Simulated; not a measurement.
System: C3H3NS, charge 0, singlet. C3H3NS (1,3-thiazole, SMILES c1scnc1).
B3LYP-D3(BJ)/def2-TZVP minimum from the program:
```
C
C 1 1.3624
N 1 1.3709 2 115.63
C 3 1.2979 1 110.69 2 0.00
H 2 1.0768 1 128.62 3 -180.00
H 1 1.0800 2 124.99 5 0.00
H 4 1.0800 3 124.16 1 -180.00
S 2 1.7176 5 121.67 1 180.00
```
Charge 0, spin multiplicity 1.

Atomisation energy term by term, kcal/mol (programs: the program). UHF or UKS for unpaired electrons; spin-orbit terms are left out. Cores are frozen in correlated methods. Rows without X2C or -DK are non-relativistic. CBS(X,Y): correlation extrapolated as X^-3, Hartree-Fock from the larger set. A bracket is a step between two methods taken in the basis named. 'core' is core correlation in cc-pwCVTZ (1s frozen past Ne), 'X2C' scalar relativity in cc-pVTZ-DK, both at CCSD(T). Where a partner has so few electrons that a lower coupled-cluster level is exact, that level stands in. The restricted determinant of C3H3NS (c1cscn1, singlet) is unstable towards broken spin symmetry in at least one set run.

| term | basis | kcal/mol |
|---|---|---|
| Hartree-Fock | cc-pV(Q+d)Z | 567.56 |
| CCSD correlation | CBS(cc-pV(T+d)Z,cc-pV(Q+d)Z) | 244.06 |
| (T) | CBS(cc-pV(T+d)Z,cc-pV(Q+d)Z) | 24.56 |
| CCSDT(Q) - CCSD(T) | cc-pV(D+d)Z | 0.97 |
| core correlation | cc-pwCVTZ | 4.41 |
| scalar relativity | X2C, cc-pVTZ-DK | -1.03 |
| minus zero-point energy | B3LYP-D3(BJ)/def2-TZVP, harmonic | -34.57 |
| sum: D0 |  | 806.0 |
